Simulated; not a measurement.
The numbers below are computed, except where a source is named.
All-electron atom: Bh IX in [Xe] 4f14 5d9 5f14 6s2 6p6 (not the ground configuration). Level of theory: scalar-relativistic Kohn-Sham, PBEsol, spin-polarised, spherical densities, finite nucleus; open shells are filled with parallel spins first (spin-orbit coupling, left out, can overturn this in heavy ions); Fermi nuclear charge, rms radius 5.97 fm (estimated from 0.836 A^(1/3) + 0.57 fm) (a radial shooting solver on a logarithmic mesh with Libxc functionals).

X-ray form factor f0, the Fourier transform of the density (f0(0) = 99):

| sin(theta)/lambda (1/angstrom) | f0 (electrons) |
|---|---|
| 0.05 | 98.397 |
| 0.1 | 96.643 |
| 0.15 | 93.888 |
| 0.2 | 90.356 |
| 0.25 | 86.301 |
| 0.3 | 81.976 |
| 0.4 | 73.340 |
| 0.5 | 65.580 |
| 0.6 | 59.061 |
| 0.8 | 49.242 |
| 1 | 42.255 |
| 1.25 | 35.796 |
| 1.5 | 30.768 |
| 2 | 22.906 |

Cost: the calculation behind this needed 0.26 s on one thread (processor not recorded).
